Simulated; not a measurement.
Reactions of C$_{2}$H$_{6}$ClGeN (`N=[CH][GeH2][CH2]Cl`).

Calculated with an electronic-structure code (gas phase, PBE0-D4/def2-TZVP geometries, no zero-point term in ΔE). CCSD(T)/CBS adds triple-zeta CCSD(T) − MP2 to the extrapolated MP2 energy (def2 sets, frozen cores). This one scheme is used for every species, atoms too. Functionals use def2-TZVPP. Open shells (•) are unrestricted, without spin–orbit coupling. Spin–orbit coupling would lower the free atoms: a little for C, Cl; clearly for Ge. Bonds to Ge are less sure, by a few kJ/mol each and by 10 to 20 or more in all where they break to atoms, as the def2 sets lack core-valence functions. Scalar relativity is left out up to krypton. Each species was taken in one conformer, which may not be the lowest.

```tsv
reaction	CCSD(T)/CBS(def2) (kcal/mol)
`N=[CH][GeH2][CH2]Cl` + H₂ → `Cl[CH2][GeH3]` + `C=N`	-9.0
`N=[CH][GeH2][CH2]Cl` + H₂ → `[CH3][GeH2][CH]=N` + HCl	-23.2
`N=[CH][GeH2][CH2]Cl` + H₂O → `[OH][GeH2][CH2]Cl` + `C=N`	-10.6
`N=[CH][GeH2][CH2]Cl` + `CBCl` → `[CH3][GeH2][CH]=N` + `ClBCCl`	-0.2
`N=[CH][GeH2][CH2]Cl` + `CC(F)[SiH3]` → `[F][GeH2][CH2]Cl` + `CC([SiH3])C=N`	-36.1
`N=[CH][GeH2][CH2]Cl` + CH₄ → `[CH3][GeH2][CH2]Cl` + `C=N`	?
`N=[CH][GeH2][CH2]Cl` → `N/C(Cl)=[CH]/[GeH3]`	-4.7
`N=[CH][GeH2][CH2]Cl` + `BCOC` → `COCBC=N` + `Cl[CH2][GeH3]`	?
`N=[CH][GeH2][CH2]Cl` + `C#CCCl` → `C#[C][GeH2][CH2]Cl` + `N=CCCl`	-12.7
`N=[CH][GeH2][CH2]Cl` → 2 C• + Cl• + Ge• + 6 H• + N•	?
```

(1) Fill in the missing values. (An estimate is asked.)

Largest T1 diagnostic: 0.012, for `C=N`.

Answers

(1) Computed: `N=[CH][GeH2][CH2]Cl` + CH₄ → `[CH3][GeH2][CH2]Cl` + `C=N`: -1.2 kcal/mol; `N=[CH][GeH2][CH2]Cl` + `BCOC` → `COCBC=N` + `Cl[CH2][GeH3]`: -6.7 kcal/mol; `N=[CH][GeH2][CH2]Cl` → 2 C• + Cl• + Ge• + 6 H• + N•: +895.0 kcal/mol.

Wall-clock times of runs on species here (2 to 14 atoms): PBE0-D4/def2-TZVPP single point (21 runs), 0.05 to 5.5 s each; PBE0-D4/def2-TZVP relaxation (21 runs), 0.15 s to 2 min each; PBE0-D4/def2-TZVP vibrational analysis (13 runs), 0.15 s to 3.2 min each; CCSD(T)/def2-TZVPP single point (21 runs), 0.1 s to 7.9 min each. They ran on 2 to 4 threads of various Arm Neoverse and Intel Xeon processors (where recorded). Some hosts were shared, and the program was a development build.
